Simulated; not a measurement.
Reactions of ClGeH₅Si, SMILES `[SiH3][GeH2][Cl]`.

Gas-phase electronic energies from the program, PBE0-D4/def2-TZVP geometries. CCSD(T)/CBS adds triple-zeta CCSD(T) − MP2 to the extrapolated MP2 energy (def2 sets, frozen cores). This one scheme is used for every species, atoms too. No spin–orbit coupling; open shells (•) take unrestricted orbitals. Spin–orbit coupling would lower the free atoms: a little for Cl, Si; clearly for Ge. For Br, Ge outer-core shells are correlated without core-valence functions, so the limit isn't a true one: a few kJ/mol of doubt a bond, and 10 to 20 or more in all where bonds break to atoms. Scalar relativity is left out up to krypton. One conformer a species, not always the lowest.

```tsv
reaction	MP2/CBS(def2) (kJ/mol)
`[SiH3][GeH2][Cl]` → Cl• + Ge• + 5 H• + Si•	2170
`[SiH3][GeH2][Cl]` + CH₃SH → `C[S][GeH2][SiH3]` + HCl	21
`[SiH3][GeH2][Cl]` + NH₃ → `[NH2][GeH2][Cl]` + SiH₄	-3
`[SiH3][GeH2][Cl]` → `[Cl][GeH3]` + `[SiH2]`	272
`[SiH3][GeH2][Cl]` + `O[SiH3]` → `[SiH3][O][GeH2][SiH3]` + HCl	40
`[SiH3][GeH2][Cl]` → `[Cl][GeH]` + SiH₄	140
`[SiH3][GeH2][Cl]` + `CC(=O)Br` → `CC(=O)[SiH3]` + `[Cl][GeH2][Br]`	-44
`[SiH3][GeH2][Cl]` → `[GeH2]` + `[SiH3]Cl`	175
`[SiH3][GeH2][Cl]` + `CN[SiH2]Cl` → `C[N]([SiH2]Cl)[GeH2][Cl]` + SiH₄	-15
`[SiH3][GeH2][Cl]` + `BCB(O)F` → `O[B](F)[GeH2][SiH3]` + `BCCl`	169
```

**Question.** Give the CCSD(T)/CBS values in the same order. (Best estimate.)

**Answer.** The program gave: 2191, 23, 1, 255, 37, 129, -44, 164, -8, 163 kJ/mol.

Largest T1 diagnostic: 0.015, for `CC(=O)[SiH3]`.

Wall times of runs on species here (2 to 13 atoms): PBE0-D4/def2-TZVP relaxation (22 runs), 0.65 s to 12 min each on 2 to 4 threads, plus one NVIDIA H100 GPU for one of the runs; PBE0-D4/def2-TZVP vibrational analysis (18 runs), 0.9 s to 3.4 min each on 2 to 4 threads. They ran on various AMD EPYC, Arm Neoverse and Intel Xeon processors (where recorded). Some hosts and some GPUs were shared, and the program was a development build.
